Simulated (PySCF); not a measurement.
# NMR parameters of Cu(CNMe)Me

Cu(CNMe)Me, C3H6CuN.

Geometry:
```csv
atom,x (Å),y (Å),z (Å)
Cu1,0.021,-0.008,-1.339
C2,0.021,-0.012,0.515
N3,0.011,-0.011,1.682
C4,-0.001,-0.010,3.087
H5,-0.538,0.875,3.458
H6,1.029,0.008,3.472
H7,-0.506,-0.914,3.459
C8,0.015,-0.005,-3.265
H9,-1.009,-0.013,-3.679
H10,0.536,-0.886,-3.682
H11,0.519,0.889,-3.677
```

GIAO calculations in PySCF 2.14 on the PBE0-D3(BJ)/def2-SVP structure: isolated species, non-relativistic, equivalent atoms averaged; basis pcSseg-1 (pcSseg-2 on Cu).

Question: Give the isotropic shieldings (ppm) with B3LYP, PBE, PBE0.

Answer: 
```
             atoms                        environment  B3LYP    PBE   PBE0
               Cu1                   Cu bonded to 2 C    771    543    818
                N3             nitrogen bonded to 2 C  105.5  116.2  107.8
                C2             carbon bonded to Cu, N   35.8   46.7   39.2
                C4            carbon bonded to N, 3 H  153.6  154.5  158.6
                C8           carbon bonded to Cu, 3 H  197.8  195.9  203.3
          H5/H6/H7   hydrogen on a carbon bonded to N  28.19  28.05  28.08
        H9/H10/H11  hydrogen on a carbon bonded to Cu  32.41  32.12  32.35
HOMO–LUMO gap (eV)                                  –   4.55   3.03   4.95
```

Question: And the chemical shifts, against references computed in the same way?

Answer: 
```json
{"atoms": "N3", "nucleus, reference": "15N, NH3", "B3LYP": "158.0", "PBE": "148.8", "PBE0": "157.9"}
{"atoms": "C2", "nucleus, reference": "13C, TMS", "B3LYP": "143.5", "PBE": "133.3", "PBE0": "145.2"}
{"atoms": "C4", "nucleus, reference": "13C, TMS", "B3LYP": "25.7", "PBE": "25.5", "PBE0": "25.8"}
{"atoms": "C8", "nucleus, reference": "13C, TMS", "B3LYP": "-18.6", "PBE": "-15.9", "PBE0": "-18.9"}
{"atoms": "H5/H6/H7", "nucleus, reference": "1H, TMS", "B3LYP": "3.19", "PBE": "3.15", "PBE0": "3.19"}
{"atoms": "H9/H10/H11", "nucleus, reference": "1H, TMS", "B3LYP": "-1.03", "PBE": "-0.92", "PBE0": "-1.08"}
```

Question: Which part of the shielding of Cu1 depends on the functional?

Answer: Diamagnetic: B3LYP 2406, PBE 2405, PBE0 2406 ppm; paramagnetic: B3LYP -1635, PBE -1862, PBE0 -1589 ppm. The diamagnetic part, set mainly by inner electrons, hardly moves; the paramagnetic part goes with low-lying magnetically allowed excitations and carries the spread.

Question: What couplings does PBE/pcJ-1 (pcSseg-1 on Cu) (spin–dipole term only in couplings to heteroatoms) give?

Answer: 1J(C4,H5) = 137.0, 1J(C8,H9) = 115.1, 1J(C2,N3) = -25.7, 1J(N3,C4) = -14.3, 2J(C2,C8) = 25.9, 2J(H5,H6) = -14.7, 2J(H9,H10) = -12.0, 2J(C2,C4) = -3.7, 2J(N3,H5) = 2.3, 3J(C2,H5) = 3.2, 3J(N3,C8) = -2.4 Hz (averaged over equivalent pairs; isotopes 13C, 1H, 15N).

Experimental scales use liquid or dissolved standards, which lie at an offset from isolated NH3 (liquid NH3: subtract about 20 ppm). Unscaled 15N shifts of sp2 nitrogen come out 20 to 40 ppm too high even then.

Wall-clock times with 11 atoms in the input: B3LYP/pcSseg-1 Cu:pcSseg-2 NMR shielding, 19 s; PBE0/pcSseg-1 Cu:pcSseg-2 NMR shielding, 26 s; PBE/pcSseg-1 Cu:pcSseg-2 NMR shielding, 27 s; PBE/pcJ-1 Cu:pcSseg-1 indirect spin-spin coupling, 32 s. They ran on one thread of Arm Neoverse V2. This isn't a like-for-like benchmark. The hosts were shared with other jobs.
